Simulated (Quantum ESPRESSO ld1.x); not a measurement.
Task: Isoelectronic series with 82 electrons, all held in the configuration [Hg] 6p2, which need not be the ground one along the series. All-electron calculation, scalar-relativistic Kohn-Sham, LDA (Slater exchange, VWN5 correlation), spin-polarised, spherical densities, point nucleus; open shells are filled with parallel spins first. Program: ld1.x of Quantum ESPRESSO 7.5. Total energies (hartree) and mean radii <r> (bohr) (* marks an orbital that is empty in some or all of the ions):

ion    E (hartree)  6d up*  6p down*  6p up  6s down   6s up
Rn4+    -23540.662   2.786     2.083  2.080    1.735   1.744
Ra6+    -24953.585   2.315     1.835  1.835    1.568   1.575
Th8+    -26420.130   2.015     1.655  1.656    1.436   1.442
Pu12+   -29520.032   1.637     1.402  1.403    1.238   1.242
Cm14+   -31156.814   1.506     1.307  1.309    1.160   1.164
Cf16+   -32854.106   1.398     1.227  1.228    1.092   1.095
Fm18+   -34614.178   1.306     1.157  1.158    1.031   1.034
No20+   -36439.589   1.228     1.095  1.096   0.9774  0.9801

Estimate the row of U10+.

Result: E (hartree) -27941.740; 6d up* 1.801; 6p down* 1.515; 6p up 1.516; 6s down 1.329; 6s up 1.333.

Time and hardware: 9 timed runs behind this needed 0.97 to 1.2 s of wall time each (median 1 s), on one thread of Intel Xeon at 2.6 GHz. The hosts were shared with other jobs, which can slow a run.
